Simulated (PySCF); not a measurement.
ClCs, triplet, at the geometry of the source list (a higher spin typed on purpose: for a closed-shell molecule this is an excited state) (core potentials on Cs); PBE/def2-SV(P) (PySCF).

Starting point, a job that works:

Here is a job for PySCF.
```python
from pyscf import gto, scf, dft

mol = gto.Mole()
mol.atom = '''
    Cs   -0.896400   -0.791600   -0.841800
    Cl    0.896400    0.791600    0.841800
'''
mol.basis = 'def2-sv(p)'
mol.ecp = {'Cs': 'def2-sv(p)'}
mol.charge = 0
mol.spin = 2
mol.verbose = 4
mol.build()

mf = dft.UKS(mol)
mf.xc = 'pbe'
mf.kernel()
```

It converges to -479.93158 Eh.

Edit:
```diff
 '''
-mol.basis = 'def2-sv(p)'
-mol.ecp = {'Cs': 'def2-sv(p)'}
+mol.basis = '6-311g**'
 mol.charge = 0
```

Task: Predict the outcome of the edited job.

Result: 6-311G** has no functions for one of the elements. The program stops before any SCF cycle: `pyscf.lib.exceptions.BasisNotFoundError: Basis set not found for Cs in 6-311g**`.

Edit:
```diff
 mf = dft.UKS(mol)
-mf.xc = 'pbe'
+mf.xc = 'pbbe'
 mf.kernel()
```

Task: What does the program do after this edit?

Result: The functional is misspelt as pbbe. The program stops before any SCF cycle: `KeyError: "LibXCFunctional: name 'PBBE' not found."`.

Edit:
```diff
 mol.atom = '''
-    Cs   -0.896400   -0.791600   -0.841800
-    Cl    0.896400    0.791600    0.841800
+Cs   -0.89640000   -0.79160000   -0.84180000
+Cs   -0.89640000   -0.79160000   -0.84180000
+Cl    0.89640000    0.79160000    0.84180000
 '''
```

Task: What does the program do after this edit?

Result: The line of atom 1 was pasted twice. The program stops before any SCF cycle: `RuntimeError: Electron number 35 and spin 2 are not consistent`.

Edit:
```diff
 mf = dft.UKS(mol)
-mf.xc = 'pbe'
+mf0 = mf
+mf = mf0.density_fit(auxbasis='def2-universal-jkfit')
+mf0.xc = 'pbe'
 mf.kernel()
```

Task: Predict the outcome of the edited job.

Result: xc was set on the first object after density_fit() had made a second one, so the object that runs keeps the default functional, LDA (`LDA,VWN`), instead of PBE. For this triplet the LDA run also fails to converge in 50 cycles, ending with the beta HOMO and LUMO nearly degenerate: `SCF not converged.`.
